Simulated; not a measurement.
**Worked example: C2H8Si + CH8Si2Te → C2H10Si2 + SiH2(CH3)(TeH)**

Gas-phase species: C2H8Si `CC[SiH3]`, singlet; CH8Si2Te `C[SiH2][Te][SiH3]`, singlet; C2H10Si2 `[SiH3]CC[SiH3]`, singlet; SiH2(CH3)(TeH), singlet. The partners trade H for SiH3: C–H and Te–SiH3 bonds give way to C–SiH3 and Te–H.

Shapes, held fixed at every level: PBE0-D4/def2-TZVP. Flexible molecules stand in one conformer, not always the lowest. Programs: an electronic-structure code. Electronic energies: no zero-point or thermal term.

At CCSD(T)/def2-TZVPP; 1 Eh = 2625.50 kJ/mol:

```
       species  energy (Eh)
        C2H8Si  -369.925981
      CH8Si2Te  -888.439761
      C2H10Si2  -660.177125
SiH2(CH3)(TeH)  -598.162312
```

**Question.** Work out ΔE of the reaction at this level.

**Answer.** 
1. Products less reactants: (-660.177125) + (-598.162312) − [(-369.925981) + (-888.439761)] = 0.026305 Eh = +69.1 kJ/mol.

Other levels give +68.0 (CCSD/def2-TZVPP) to +76.9 kJ/mol (MP2/def2-TZVPP). No measured value is set beside it here. For atoms past krypton def2 sets carry core potentials with scalar relativity. Outer-core shells of Te are correlated, in sets that cover them unevenly.

Run times: 27 timed runs behind this (inputs of 9 to 14 atoms) needed 2.5 s to 4.1 min of wall time each (median 7 s), on 2 to 4 threads of AMD EPYC 7B13 (where recorded). Some hosts were shared with other jobs. The program was a development build.
